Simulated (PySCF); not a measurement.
Bond curve of AtBr

Set-up: At cc-pVTZ-PP with ECP60, Br cc-pVTZ-PP with ECP10; scalar-relativistic core potentials (PySCF 2.14). Energies in eV from At + Br in their ground configurations at the same level. All curves are PBE0. state 1: ¹Σ⁺ (singlet), closed shell; state 2: ³Π (triplet), unpaired electrons σ ↑, π ↑, a second solution, started from another occupation.

```
R (Å)  state 1  state 2
2.209   -0.765   2.2893
2.312   -1.528   1.0822
2.415   -1.928   0.2737
2.492   -2.061  -0.1392
2.569   -2.092  -0.4279
2.646   -2.048  -0.6197
2.749   -1.908  -0.7624
2.877   -1.653  -0.8140
3.031   -1.292  -0.7608
3.237   -0.795  -0.5974
```

**Question.** Put a parabola through the three lowest points of the state 1 curve and estimate Re, k and ωe (reduced mass 57.36 u; 1 eV/Å² = 0.16022 mdyn/Å; ωe = 1302.8·√(k/μ) cm⁻¹).

**Answer.** Through R = 2.492, 2.569, 2.646 Å the second-order coefficient is 6.32 eV/Å², so Re ≈ 2.562 Å, k ≈ 2.03 mdyn/Å and ωe ≈ 245 cm⁻¹. A polynomial fit of higher order to the unrounded PBE0 energies gives Re = 2.558 Å, k = 2.10 mdyn/Å, ωe = 249 cm⁻¹; anharmonicity and rounding make the difference.

The higher-order fit for each curve: state 1: Re = 2.558 Å, ωe = 249 cm⁻¹, De = 2.09 eV; state 2: Re = 2.876 Å, ωe = 160 cm⁻¹, minimum 0.81 eV below the ground-state fragments.

Spin–orbit coupling is left out, which matters for elements this heavy, above all for dissociation energies.
